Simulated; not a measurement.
Relaxation of H7Si3 (intended: SMILES [SiH3][SiH][SiH3]; torsions set: Si1-Si2-Si3-H8 = 60 deg, H4-Si1-Si2-Si3 = 90 deg). Method: B3LYP (VWN5)/def2-TZVP, unrestricted.

Input:
```yaml
crystal:
  periodic: [false, false, false]
  atoms:
    - { symbol: Si, position_ang: [1.9948, 0.3863, 0.1357] }
    - { symbol: Si, position_ang: [0.0155, -0.1239, -0.9067] }
    - { symbol: Si, position_ang: [-2.0093, -0.1329, 0.1688] }
    - { symbol: H, position_ang: [2.7581, -0.7093, 0.7504] }
    - { symbol: H, position_ang: [1.7074, 1.3315, 1.2212] }
    - { symbol: H, position_ang: [2.9308, 1.0564, -0.778] }
    - { symbol: H, position_ang: [0.1584, -1.2689, -1.8347] }
    - { symbol: H, position_ang: [-2.4699, 1.113, 0.7848] }
    - { symbol: H, position_ang: [-2.0324, -1.1331, 1.2456] }
    - { symbol: H, position_ang: [-3.0532, -0.5189, -0.7869] }
basis:
  gaussian: { orbitals: def2-TZVP }
hamiltonian:
  xc: b3lyp5
magnetization:
  spin_polarized: true
  initial_magnetization: 1
relax:
  f_tol: 0.004
  max_steps: 150
  escape_saddle: false
```

Output:

```
[...]
integrals: 0.07 GiB planned
1091 factors; their error is unknown
mean field: 0.86 GiB planned
mean field -23743.06128732 eV, -872.5414086842 hartree, gradient 6.3e-5 eV, S^2 0.753827; 0 other end points of the search recorded, 0 dependent functions left out
the calculation of the forces begins
reference -23743.06159496 eV, -872.5414199894 hartree; 25, 24 occupied and 128, 129 virtual orbitals, 1091 factors
relax step   6: F+E_penalty+E_count = -23743.06128732 eV  Δ(F+E_penalty+E_count) = -2.537e-3 eV  max|allowed force component| = 4.100e-2 eV/Å  Δτ_max = 0.0680 Å  (26 SCF iters, accepted)
these checks for a lower state are left out or cut short: starts, cluster_reference, orbital_swaps, neighbouring_geometries, increment
integrals: 0.07 GiB planned
1091 factors; their error is unknown
mean field: 0.86 GiB planned
mean field -23743.06223543 eV, -872.5414435264 hartree, gradient 6.9e-5 eV, S^2 0.753810; 0 other end points of the search recorded, 0 dependent functions left out
the calculation of the forces begins
reference -23743.06254285 eV, -872.5414548240 hartree; 25, 24 occupied and 128, 129 virtual orbitals, 1091 factors
relax step   7: F+E_penalty+E_count = -23743.06223543 eV  Δ(F+E_penalty+E_count) = -9.481e-4 eV  max|allowed force component| = 6.194e-2 eV/Å  Δτ_max = 0.0744 Å  (25 SCF iters, accepted)
these checks for a lower state are left out or cut short: starts, cluster_reference, orbital_swaps, neighbouring_geometries, increment
integrals: 0.07 GiB planned
1091 factors; their error is unknown
mean field: 0.86 GiB planned
mean field -23743.06281423 eV, -872.5414647971 hartree, gradient 5.7e-5 eV, S^2 0.753804; 0 other end points of the search recorded, 0 dependent functions left out
the calculation of the forces begins
reference -23743.06312163 eV, -872.5414760938 hartree; 25, 24 occupied and 128, 129 virtual orbitals, 1091 factors
relax step   8: F+E_penalty+E_count = -23743.06281423 eV  Δ(F+E_penalty+E_count) = -5.788e-4 eV  max|allowed force component| = 4.473e-2 eV/Å  Δτ_max = 0.0301 Å  (26 SCF iters, accepted)
these checks for a lower state are left out or cut short: starts, cluster_reference, orbital_swaps, neighbouring_geometries, increment
integrals: 0.07 GiB planned
1091 factors; their error is unknown
mean field: 0.86 GiB planned
mean field -23743.06339027 eV, -872.5414859662 hartree, gradient 6.9e-5 eV, S^2 0.753762; 0 other end points of the search recorded, 0 dependent functions left out
the calculation of the forces begins
reference -23743.06369739 eV, -872.5414972524 hartree; 25, 24 occupied and 128, 129 virtual orbitals, 1091 factors
relax step   9: F+E_penalty+E_count = -23743.06339027 eV  Δ(F+E_penalty+E_count) = -5.760e-4 eV  max|allowed force component| = 4.649e-2 eV/Å  Δτ_max = 0.0735 Å  (26 SCF iters, accepted)
these checks for a lower state are left out or cut short: starts, cluster_reference, orbital_swaps, neighbouring_geometries, increment
integrals: 0.07 GiB planned
1091 factors; their error is unknown
mean field: 0.86 GiB planned
mean field evaluation 64: about -23742.9901 eV, gradient 8.3e-3 eV
mean field -23743.06364315 eV, -872.5414952593 hartree, gradient 5.7e-5 eV, S^2 0.753784; 0 other end points of the search recorded, 0 dependent functions left out
the calculation of the forces begins
reference -23743.06395029 eV, -872.5415065463 hartree; 25, 24 occupied and 128, 129 virtual orbitals, 1091 factors
relax step  10: F+E_penalty+E_count = -23743.06364315 eV  Δ(F+E_penalty+E_count) = -2.529e-4 eV  max|allowed force component| = 3.550e-2 eV/Å  Δτ_max = 0.0439 Å  (27 SCF iters, accepted)
these checks for a lower state are left out or cut short: starts, cluster_reference, orbital_swaps, neighbouring_geometries, increment
integrals: 0.07 GiB planned
1091 factors; their error is unknown
mean field: 0.86 GiB planned
mean field -23743.06396437 eV, -872.5415070637 hartree, gradient 1.0e-5 eV, S^2 0.753786; 0 other end points of the search recorded, 0 dependent functions left out
the calculation of the forces begins
reference -23743.06427148 eV, -872.5415183499 hartree; 25, 24 occupied and 128, 129 virtual orbitals, 1091 factors
relax step  11: F+E_penalty+E_count = -23743.06396437 eV  Δ(F+E_penalty+E_count) = -3.212e-4 eV  max|allowed force component| = 2.472e-2 eV/Å  Δτ_max = 0.0115 Å  (25 SCF iters, accepted)
these checks for a lower state are left out or cut short: starts, cluster_reference, orbital_swaps, neighbouring_geometries, increment
integrals: 0.07 GiB planned
1091 factors; their error is unknown
mean field: 0.86 GiB planned
mean field -23743.06409358 eV, -872.5415118123 hartree, gradient 6.7e-6 eV, S^2 0.753795; 0 other end points of the search recorded, 0 dependent functions left out
the calculation of the forces begins
reference -23743.06440049 eV, -872.5415230910 hartree; 25, 24 occupied and 128, 129 virtual orbitals, 1091 factors
relax step  12: F+E_penalty+E_count = -23743.06409358 eV  Δ(F+E_penalty+E_count) = -1.292e-4 eV  max|allowed force component| = 1.021e-2 eV/Å  Δτ_max = 0.0103 Å  (26 SCF iters, accepted)
these checks for a lower state are left out or cut short: starts, cluster_reference, orbital_swaps, neighbouring_geometries, increment
integrals: 0.07 GiB planned
1091 factors; their error is unknown
mean field: 0.86 GiB planned
mean field -23743.06414680 eV, -872.5415137681 hartree, gradient 1.5e-5 eV, S^2 0.753784; 0 other end points of the search recorded, 0 dependent functions left out
the calculation of the forces begins
reference -23743.06445372 eV, -872.5415250471 hartree; 25, 24 occupied and 128, 129 virtual orbitals, 1091 factors
relax step  13: F+E_penalty+E_count = -23743.06414680 eV  Δ(F+E_penalty+E_count) = -5.322e-5 eV  max|allowed force component| = 6.863e-4 eV/Å  Δτ_max = 0.0068 Å  (25 SCF iters, accepted)
these checks for a lower state are left out or cut short: starts, cluster_reference, orbital_swaps, neighbouring_geometries, increment
integrals: 0.07 GiB planned
1091 factors; their error is unknown
mean field: 0.86 GiB planned
mean field -23743.06417138 eV, -872.5415146713 hartree, gradient 2.5e-5 eV, S^2 0.753781; 0 other end points of the search recorded, 0 dependent functions left out
the calculation of the forces begins
reference -23743.06447830 eV, -872.5415259505 hartree; 25, 24 occupied and 128, 129 virtual orbitals, 1091 factors
relax step  14: F+E_penalty+E_count = -23743.06417138 eV  Δ(F+E_penalty+E_count) = -2.458e-5 eV  max|allowed force component| = 2.657e-3 eV/Å  Δτ_max = 0.0122 Å  (23 SCF iters, accepted)
these checks for a lower state are left out or cut short: starts, cluster_reference, orbital_swaps, neighbouring_geometries, increment
integrals: 0.07 GiB planned
1091 factors; their error is unknown
mean field: 0.86 GiB planned
mean field evaluation 96: about -23743.0642 eV, gradient 2.6e-5 eV
mean field -23743.06418309 eV, -872.5415151016 hartree, gradient 2.6e-5 eV, S^2 0.753780; 0 other end points of the search recorded, 0 dependent functions left out
the calculation of the forces begins
reference -23743.06449002 eV, -872.5415263812 hartree; 25, 24 occupied and 128, 129 virtual orbitals, 1091 factors
relax step  15: F+E_penalty+E_count = -23743.06418309 eV  Δ(F+E_penalty+E_count) = -1.171e-5 eV  max|allowed force component| = 3.109e-3 eV/Å  Δτ_max = 0.0125 Å  (23 SCF iters, accepted)
integrals: 0.07 GiB planned
1091 factors; their error is unknown
mean field: 0.86 GiB planned
mean field -23743.06418309 eV, -872.5415151016 hartree, gradient 2.6e-5 eV, S^2 0.753780; 1 other end points of the search recorded, 0 dependent functions left out
the calculation of the forces begins
reference -23743.06449002 eV, -872.5415263812 hartree; 25, 24 occupied and 128, 129 virtual orbitals, 1091 factors
Total energy: -23743.06449002 eV, -872.5415263812 hartree
Atom 0 at     1.960283     0.477656     0.154061 Å, force     0.002131     0.001184     0.000060 eV/Å
Atom 1 at     0.002858    -0.073912    -1.001122 Å, force     0.000584    -0.002620     0.000537 eV/Å
Atom 2 at    -1.999823    -0.238215     0.195649 Å, force    -0.003109     0.000795     0.000444 eV/Å
Atom 3 at     2.421464    -0.618704     1.046087 Å, force    -0.000842     0.000646    -0.000666 eV/Å
Atom 4 at     1.711620     1.681829     0.983737 Å, force    -0.000511    -0.001063    -0.000670 eV/Å
Atom 5 at     3.044559     0.775852    -0.813738 Å, force    -0.000838    -0.000193     0.000754 eV/Å
Atom 6 at     0.199993    -1.218919    -1.932845 Å, force    -0.000044     0.001361     0.000153 eV/Å
Atom 7 at    -2.173950     0.982166     1.020690 Å, force     0.000713    -0.001561    -0.000940 eV/Å
Atom 8 at    -2.027988    -1.420577     1.096599 Å, force     0.000471     0.001183    -0.001014 eV/Å
Atom 9 at    -3.138817    -0.346975    -0.748918 Å, force     0.001445     0.000267     0.001343 eV/Å
Dipole moment:     0.000332    -0.002030    -0.007269 e Å
```

Vibrations at the relaxed geometry, end of the output:

```
Atom 1 at     0.002858    -0.073912    -1.001122 Å, force     0.000566    -0.002546     0.000533 eV/Å
Atom 2 at    -1.999823    -0.238215     0.195649 Å, force    -0.003100     0.000773     0.000411 eV/Å
Atom 3 at     2.421464    -0.618704     1.046087 Å, force    -0.000846     0.000673    -0.000661 eV/Å
Atom 4 at     1.711620     1.681829     0.983737 Å, force    -0.000520    -0.001086    -0.000663 eV/Å
Atom 5 at     3.044559     0.775852    -0.813738 Å, force    -0.000825    -0.000231     0.000756 eV/Å
Atom 6 at     0.199993    -1.218919    -1.932845 Å, force    -0.000054     0.001333     0.000155 eV/Å
Atom 7 at    -2.173950     0.982166     1.020690 Å, force     0.000691    -0.001569    -0.000914 eV/Å
Atom 8 at    -2.027988    -1.420577     1.096599 Å, force     0.000486     0.001198    -0.001009 eV/Å
Atom 9 at    -3.138816    -0.346975    -0.748918 Å, force     0.001446     0.000260     0.001342 eV/Å
Dipole moment:     0.000332    -0.002031    -0.007268 e Å
Vibrations: 74.83 78.88 95.37 310.04 365.36 440.01 464.48 485.81 546.87 578.89 726.58 877.24 906.88 941.69 946.26 948.59 950.05 2180.32 2192.96 2196.75 2215.24 2217.41 2222.69 2225.31 cm⁻¹, zero-point energy 1.561489 eV
```

Outcome: the intended bonds are there; minimum. <S²> = 0.75. Bonds are judged by distance (1.2 times the sum of covalent radii, 1.32 for bridging hydrogen, 1.5 where pieces are held stiffly; atoms across a flat four-ring of two O, N, S or halogen bridges, and doubly bridged s-block atoms, are not joined).
